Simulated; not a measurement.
Species: H₆OSi₂, SMILES `[SiH3]O[SiH3]` (charge 0, multiplicity 1).

Give a relaxed geometry from B3LYP-D3(BJ)/def2-TZVP.

Several could match; the one computed here: the end point of this relaxation (other conformers can exist; outside a Z-matrix the atoms follow the SMILES, hydrogens last).
Z-matrix (Å, degrees):
```
O
Si 1 1.6367
Si 1 1.6367 2 149.36
H 2 1.4783 1 108.33 3 179.83
H 3 1.4783 1 108.33 2 179.48
H 3 1.4821 5 109.63 1 -120.16
H 2 1.4821 4 109.63 1 -120.16
H 2 1.4821 4 109.63 7 -119.64
H 3 1.4822 5 109.63 6 -119.64
```
